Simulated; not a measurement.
Cost and result up the ladder for NiBr2(pzH)2 (C6H8Br2N4Ni) (21 atoms). The state is a triplet with charge 0. Geometry: PBE-D4/def2-SVP.

```csv
atom,x (Å),y (Å),z (Å)
Br1,1.457,2.843,0.867
Br2,-0.615,1.389,-2.941
C3,-2.318,0.295,0.185
C4,-3.062,0.167,1.377
C5,-2.318,0.853,2.342
C6,2.239,-0.696,0.012
C7,2.715,-1.913,-0.522
C8,2.082,-2.034,-1.764
N9,-1.199,1.004,0.417
N10,-1.213,1.328,1.721
N11,1.373,-0.127,-0.847
N12,1.288,-0.948,-1.908
Ni13,0.303,1.522,-0.746
H14,-2.523,-0.066,-0.830
H15,-4.018,-0.346,1.520
H16,-2.496,1.037,3.408
H17,-0.416,1.911,2.047
H18,2.474,-0.186,0.953
H19,3.431,-2.608,-0.073
H20,2.144,-2.803,-2.542
H21,0.672,-0.621,-2.678
```

The program on 2 threads of AMD EPYC 7R13 on a shared host and a share (18 GiB) of an NVIDIA H100 80GB HBM3. Times are rough, and most runs start from the orbitals of an earlier one. PBE0-D4/def2-TZVP serves as the yardstick here, not as an exact answer. Differences are given only for rows in sets of like size (and for xTB, whose basis is part of the method), since another set adds its own error. Binding counts from free atoms at the same level (Br doublet, C triplet, N quartet, Ni triplet, H doublet; other spins of the atoms weren't run), without zero-point energy or a counterpoise term.

Correlated methods freeze 33 core orbitals; core or outer-core shells of Br, Ni are correlated, in sets that lack core-valence functions. Single mean-field runs in def2-TZVP are fitted with def2-universal-jkfit. No other spin state of charge 0 was run. Another isomer (triplet) lies 0.30 eV lower at PBE-D4/def2-SVP; other spin states weren't run for this one.

Run but left out: HF/STO-3G (⟨S²⟩ 3.55, where a pure state has 2.00).

Correlated methods converge slowly with the basis.

| level | functions | binding energy per atom (eV) | difference from PBE0-D4/def2-TZVP (eV) |
| --- | --- | --- | --- |
| PBE-D4/def2-SVP | 275 | 4.66 | – |
| revPBE-D4/def2-TZVP | 499 | 4.41 | 0.00 |
| r2SCAN-D4/def2-TZVP | 499 | 4.38 | -0.03 |
| PBE0-D4/def2-SVP | 275 | 4.51 | – |
| PBE0-D4/def2-TZVP | 499 | 4.41 | 0.00 |
| PBE-D4/def2-TZVP (with forces) | 499 | 4.55 | 0.14 |
| MP2/def2-TZVP | 499 | 4.32 | -0.09 |

Task: Estimate how long each takes.

Result: PBE-D4/def2-SVP 3 s; revPBE-D4/def2-TZVP 3.8 s; PBE0-D4/def2-SVP 4.2 s; PBE0-D4/def2-TZVP 4.9 s; PBE-D4/def2-TZVP (with forces) 5.5 s; r2SCAN-D4/def2-TZVP 6 s; MP2/def2-TZVP 7.5 s. On shared hardware such times vary by a factor of up to 3.
